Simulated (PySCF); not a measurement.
Several orderings of computed values.

All species are isolated and taken at one optimised geometry, non-relativistic unless stated. Electronic properties by PySCF.

The conformers computed, where there is a choice (atom-mapped SMILES and torsion angles):
- `[F:1][CH:2]([F:3])[O:4][C:5]([F:6])([F:7])[SiH2:8][SiH2:9][SiH3:10]`: F1–C2–O4–C5 -125°, C2–O4–C5–F6 56°, O4–C5–Si8–Si9 174°, C5–Si8–Si9–Si10 35°
- `[CH:1]#[C:2][C@:3]([F:4])([CH2:5][CH:6]=[O:7])[SiH2:8][OH:9]`: C2–C3–C5–C6 158°, C3–C5–C6–O7 66°, C2–C3–Si8–O9 174°, H–O9–Si8–C3 -15°
- `[CH3:1][Si@@H:2]1[SiH2:3][Si@@H:4]([CH2:5][SiH3:6])[C@@H:7]1[F:8]`: Si3–Si4–C5–Si6 -80°
- `[CH3:1][C:2](=[S:3])[CH2:4][C:5]1=[CH:6][SiH2:7][CH:8]=[CH:9][CH2:10]1`: C1–C2–C4–C5 85°, C2–C4–C5–C6 -96°
- `[CH3:1][CH2:2][SiH2:3][C:4]#[C:5][SiH2:6][S:7][CH3:8]`: C1–C2–Si3–C4 55°, C5–Si6–S7–C8 -55°

The conformers of `CO[SiH2]OC[C@H](C)S`, `CC(=O)O[SiH2]OCC(=O)O`, `[SiH3]C[C@@H]1C=CS[SiH2]C1` and `CO[SiH2]O[C@H](C)CS` aren't listed.

Problem. Rank by HOMO energy, lowest first (PBE0/pcSseg-1 at GFN2-xTB geometries).
A. `C=C(C)C#CC1=CC[SiH2]1`
B. `C(C[C@](F)([SiH2]O)C#C)=O`
C. `C[Si@@H]1[SiH2][Si@@H](C[SiH3])[C@@H]1F`
D. `CC(=O)O[SiH2]OCC(=O)O`
E. `CO[SiH2]OC[C@H](C)S`
F. `FC(F)OC(F)(F)[SiH2][SiH2][SiH3]`

Solution. F (-8.86 eV), D (-8.13 eV), B (-7.92 eV), C (-7.35 eV), E (-6.59 eV), A (-6.33 eV).

Problem. By how much do the two ends of that ranking differ?

Solution. By 2.53 eV, between `C=C(C)C#CC1=CC[SiH2]1` and `FC(F)OC(F)(F)[SiH2][SiH2][SiH3]`.

Problem. Rank by smallest rotational constant, highest first (GFN2-xTB).
A. `C[Si@@H]1[SiH2][Si@@H](C[SiH3])[C@@H]1F`
B. `C#C[C@](F)(CC=O)[SiH2]O`
C. `C(OC(F)([SiH2][SiH2][SiH3])F)(F)F`
D. `CC(=S)CC1=C[SiH2]C=CC1`

Solution. B (0.869 GHz), D (0.496 GHz), A (0.445 GHz), C (0.355 GHz).

Problem. Rank by dipole moment, highest first (PBE0/pcSseg-1 at GFN2-xTB geometries).
A. `F[C@@H]1[Si@@H]([SiH2][Si@H]1C[SiH3])C`
B. `C([SiH2]SC)#C[SiH2]CC`
C. `FC(F)OC(F)(F)[SiH2][SiH2][SiH3]`
D. `C#C[C@](F)(CC=O)[SiH2]O`
E. `C=C(C)C#CC1=CC[SiH2]1`

Solution. D (3.85 D), C (2.67 D), B (1.85 D), A (1.42 D), E (0.64 D).

Problem. By how much do the two ends of that ranking differ?

Solution. By 3.21 D, between `C#C[C@](F)(CC=O)[SiH2]O` and `C=C(C)C#CC1=CC[SiH2]1`.

Problem. Rank by HOMO–LUMO gap, highest first (PBE0/pcSseg-1 at GFN2-xTB geometries).
A. `[SiH3]C[C@@H]1C=CS[SiH2]C1`
B. `C[Si@@H]1[SiH2][Si@@H](C[SiH3])[C@@H]1F`
C. `CC(CC1=C[SiH2]C=CC1)=S`
D. `CO[SiH2]O[C@H](C)CS`
E. `FC(F)OC(F)(F)[SiH2][SiH2][SiH3]`

Solution. E (7.77 eV), D (7.25 eV), A (6.39 eV), B (6.24 eV), C (4.20 eV).

Problem. By how much do the two ends of that ranking differ?

Solution. By 3.57 eV, between `FC(F)OC(F)(F)[SiH2][SiH2][SiH3]` and `CC(=S)CC1=C[SiH2]C=CC1`.

Run times: 10 timed runs behind this (PBE0/pcSseg-1 NMR shielding; inputs of 16 to 22 atoms) took 47 s to 2 min of wall time each (median 82 s), on one thread of various Arm Neoverse and Intel Xeon processors. The hosts were shared, so the times are rough.
